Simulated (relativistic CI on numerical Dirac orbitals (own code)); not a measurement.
## Slater and spin-orbit integrals, Ra82+

These numbers are calculated, not measured: Dirac-Coulomb-Breit CI, separate exchange-only KLI orbitals for each configuration, QED by a radiative potential, unscaled Slater integrals (own radial code, finite nucleus).

Slater integrals F^k, G^k are unscaled and averaged over j, outside the closed core 1s2; ζ comes from projecting the Hamiltonian with its Breit term on Σ l·s of the shell.

- 2s²2p²: F^2(2p,2p) = 1.7296e+06, ζ(2p) = 1.7539e+07 cm⁻¹; <r>(2p) = 0.05345, <r^2>(2p) = 0.003515 (bohr units).
- 2s2p³: F^2(2p,2p) = 1.7288e+06, G^1(2s,2p) = 1.9016e+06, ζ(2p) = 1.7516e+07 cm⁻¹; <r>(2s) = 0.05865, <r^2>(2s) = 0.00413, <r>(2p) = 0.05348, <r^2>(2p) = 0.003518 (bohr units).
- 2p⁴: F^2(2p,2p) = 1.7271e+06, ζ(2p) = 1.7493e+07 cm⁻¹; <r>(2p) = 0.05353, <r^2>(2p) = 0.003525 (bohr units).

Averages of the first 10 configurations, taken without configuration mixing, which lowers the lowest level and can move excited configurations by several eV; other configurations of the list can lie among them:

```tsv
Configuration	Parity	States	Average energy above the lowest level (eV)
2s²2p²	even	15	4319.4
2s2p³	odd	40	6906.4
2p⁴	even	15	9572.5
2s²2p3s	odd	12	18036.3
2p³3s	odd	40	23208.3
2s²2p3p	even	36	18807.9
2p³3p	even	120	23962.9
2s²2p3d	odd	60	19363.4
2p³3d	odd	200	24519.2
2s2p²3s	even	60	20582.6
```

Timing: the calculation behind this needed 1.1 s of wall time on one thread (processor not recorded).
